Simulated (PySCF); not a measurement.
Job file and geometry (Å, from GFN2-xTB) of a spin–spin coupling run on `[B@@-](C=C)(C)([NH3+])F`, C3H9BFN, PySCF, B3LYP/pcJ-1 indirect spin-spin coupling, non-relativistic, gas phase; density fitting, a coarse starting grid and PySCF grid level 2 are the driver's defaults:

```
$ OMP_NUM_THREADS=1 python probes_run.py task.json out

{"job": {"kind": "j", "xc": "B3LYP", "basis": "pcJ-1"}, "charge": 0, "multiplicity": 1}
C      2.372916    -0.010028    -0.252898
C      1.146592     0.010372    -0.750920
B     -0.191182     0.143096     0.112667
C     -1.232090     1.288261    -0.359558
N     -1.011250    -1.340543    -0.101114
F      0.009995     0.105653     1.489782
H      3.261984    -0.073033    -0.863699
H      2.535528     0.046709     0.811313
H      1.039261    -0.034979    -1.832057
H     -1.514100     1.182033    -1.405178
H     -0.789528     2.274080    -0.248089
H     -2.143324     1.282749     0.236399
H     -0.420055    -2.060782     0.301626
H     -1.186319    -1.524049    -1.081952
H     -1.882842    -1.281550     0.416111
```

**Question.** What does the program print?

**Answer.** 
```
coarse grid: 12072 points
cycle   1  E = -299.1153165885  dE =  3.878e-01  |g| = 7.447e-01  |ddm| = 2.920e+00
cycle   2  E = -299.0419723064  dE =  7.334e-02  |g| = 1.026e+00  |ddm| = 1.658e+00
cycle   3  E = -299.2365715485  dE = -1.946e-01  |g| = 1.036e-01  |ddm| = 1.025e+00
cycle   4  E = -299.2381230298  dE = -1.551e-03  |g| = 4.708e-02  |ddm| = 1.061e-01
cycle   5  E = -299.2385446298  dE = -4.216e-04  |g| = 4.118e-03  |ddm| = 3.351e-02
cycle   6  E = -299.2385469279  dE = -2.298e-06  |g| = 2.517e-03  |ddm| = 4.376e-03
final grid: 115776 points
cycle   7  E = -299.2782304756  dE = -1.389e-04  |g| = 8.513e-03  |ddm| = 2.211e-02
cycle   8  E = -299.2782175796  dE =  1.290e-05  |g| = 1.134e-02  |ddm| = 1.224e-02
cycle   9  E = -299.2782448893  dE = -2.731e-05  |g| = 1.586e-03  |ddm| = 7.539e-03
cycle  10  E = -299.2782453588  dE = -4.695e-07  |g| = 8.066e-04  |ddm| = 1.692e-03
cycle  11  E = -299.2782455179  dE = -1.591e-07  |g| = 1.182e-04  |ddm| = 6.141e-04
cycle  12  E = -299.2782455209  dE = -2.987e-09  |g| = 2.328e-05  |ddm| = 9.416e-05
cycle  13  E = -299.2782455210  dE = -1.111e-10  |g| = 6.316e-06  |ddm| = 1.912e-05
converged SCF energy = -299.2782455210

Indirect spin-spin couplings (Hz)
  i      j    bonds     total        FC       PSO       DSO        SD
  0 C    1 C    1     67.737    77.854   -10.259     0.142         -
  0 C    2 B    2     -0.145    -0.157     0.041    -0.003    -0.025
  0 C    3 C    3      2.009     1.926     0.132    -0.049         -
  0 C    4 N    3     -1.542    -1.505    -0.056     0.015     0.004
  0 C    5 F    3      4.495     4.879    -0.598     0.014     0.199
  0 C    6 H    1    158.804   157.795     0.441     0.568         -
  0 C    7 H    1    161.907   161.001     0.274     0.632         -
  0 C    8 H    2     -4.548    -2.485    -1.578    -0.485         -
  0 C    9 H    4      0.362     0.357     0.241    -0.236         -
  0 C   11 H    4      1.328     1.347     0.298    -0.317         -
  0 C   12 H    4     -0.157    -0.146    -0.023     0.012         -
  0 C   14 H    4      0.684     0.705     0.361    -0.382         -
  1 C    2 B    1     70.993    71.035    -1.034     0.350     0.642
  1 C    3 C    2      6.302     6.402    -0.134     0.034         -
  1 C    4 N    2     -3.735    -3.898     0.113    -0.022     0.073
  1 C    5 F    2     21.305    23.374    -2.537     0.033     0.435
  1 C    6 H    2     -3.406    -1.516    -1.323    -0.567         -
  1 C    7 H    2      2.067     4.133    -1.602    -0.464         -
  1 C    8 H    1    133.483   132.279     0.378     0.826         -
  1 C    9 H    3      0.787     0.806    -0.113     0.094         -
  1 C   10 H    3      0.924     0.884    -0.030     0.070         -
  1 C   11 H    3      5.826     5.846     0.293    -0.313         -
  1 C   12 H    3      0.838     0.764    -0.064     0.138         -
  1 C   13 H    3      0.364     0.345    -0.119     0.139         -
  1 C   14 H    3      4.633     4.666     0.376    -0.409         -
  2 B    3 C    1     57.701    57.772    -0.991     0.305     0.615
  2 B    4 N    1     -0.891    -0.457     0.130    -0.122    -0.443
  2 B    5 F    1   -111.171   -93.009   -21.830     0.978     2.690
  2 B    6 H    3      9.243     9.235     0.448    -0.459     0.018
  2 B    7 H    3      6.069     6.125    -0.125     0.099    -0.030
  2 B    8 H    2      4.861     4.856    -0.040    -0.002     0.047
  2 B    9 H    2     -3.318    -3.335    -0.129     0.055     0.091
  2 B   10 H    2     -4.273    -4.349    -0.108     0.078     0.107
  2 B   11 H    2     -6.427    -6.429    -0.092     0.016     0.077
  2 B   12 H    2     -2.107    -2.155     0.018    -0.006     0.036
  2 B   13 H    2     -0.665    -0.770     0.110    -0.064     0.059
  2 B   14 H    2     -2.090    -2.126     0.016    -0.020     0.039
  3 C    4 N    2     -4.219    -4.387     0.148    -0.013     0.033
  3 C    5 F    2     24.125    27.247    -3.432    -0.013     0.323
  3 C    6 H    4     -0.561    -0.564     0.249    -0.247         -
  3 C    7 H    4     -0.898    -0.891     0.167    -0.174         -
  3 C    8 H    3      0.706     0.683    -0.007     0.031         -
  3 C    9 H    1    117.290   114.748     1.900     0.642         -
  3 C   10 H    1    126.626   124.411     1.590     0.625         -
  3 C   11 H    1    119.105   116.631     1.818     0.655         -
  3 C   12 H    3      4.755     4.815     0.397    -0.456         -
  3 C   13 H    3      0.076     0.075     0.002    -0.001         -
  3 C   14 H    3      1.255     1.242    -0.085     0.098         -
  4 N    5 F    2    -14.257   -16.907     2.841    -0.034    -0.156
  4 N    6 H    4      0.774     0.771    -0.095     0.095     0.003
  4 N    7 H    4      1.000     0.975    -0.044     0.054     0.015
  4 N    8 H    3      0.104     0.093     0.007    -0.008     0.011
  4 N    9 H    3     -0.197    -0.220     0.031    -0.024     0.017
  4 N   10 H    3     -6.621    -6.635    -0.123     0.144    -0.007
  4 N   11 H    3     -1.239    -1.271     0.039    -0.021     0.014
  4 N   12 H    1    -75.728   -73.295    -2.067    -0.253    -0.114
  4 N   13 H    1    -74.673   -72.081    -2.229    -0.240    -0.122
  4 N   14 H    1    -74.316   -71.811    -2.144    -0.251    -0.110
  5 F    7 H    4      0.673     1.048    -1.256     1.118    -0.236
  5 F    8 H    3     16.712    18.257     0.204    -1.701    -0.048
  5 F    9 H    3     31.527    32.955     0.302    -1.665    -0.065
  5 F   10 H    3     -0.224    -0.469     0.501    -0.350     0.095
  5 F   11 H    3      4.865     5.017    -0.110    -0.030    -0.012
  5 F   12 H    3      2.225     1.726     0.582     0.281    -0.363
  5 F   13 H    3     18.077    19.326     0.922    -2.181     0.009
  5 F   14 H    3      0.456    -0.146     0.772     0.021    -0.191
  6 H    7 H    2      3.357     3.112     3.660    -3.415         -
  6 H    8 H    3     14.752    15.292     0.065    -0.605         -
  7 H    8 H    3     20.240    20.834     2.627    -3.221         -
  7 H   11 H    5     -0.354    -0.256     0.891    -0.989         -
  7 H   14 H    5     -0.330    -0.214     1.065    -1.181         -
  8 H    9 H    4      0.366     0.304    -0.923     0.984         -
  8 H   14 H    4     -0.182    -0.113     1.599    -1.667         -
  9 H   10 H    2    -15.607   -15.840     2.688    -2.455         -
  9 H   11 H    2    -12.390   -12.665     2.759    -2.485         -
  9 H   12 H    4      0.174     0.266     1.680    -1.772         -
  9 H   13 H    4      0.198     0.162    -1.103     1.139         -
  9 H   14 H    4     -0.211    -0.135     0.230    -0.307         -
 10 H   11 H    2    -15.214   -15.433     2.623    -2.404         -
 10 H   12 H    4      2.609     2.712     1.807    -1.909         -
 10 H   13 H    4     -0.271    -0.192     1.373    -1.452         -
 10 H   14 H    4     -0.310    -0.238     1.338    -1.410         -
 11 H   12 H    4     -0.189    -0.087     1.571    -1.673         -
 11 H   13 H    4     -0.182    -0.086     0.577    -0.672         -
 12 H   13 H    2     -9.236    -9.491     5.059    -4.805         -
 12 H   14 H    2     -9.931   -10.166     4.820    -4.584         -
 13 H   14 H    2     -9.036    -9.305     5.089    -4.820         -
```

Size and cost of the density-fitted run: 252 basis functions, 97 s wall time on 1 thread of an Arm Neoverse N1, shared host; peak memory 0.94 GiB.
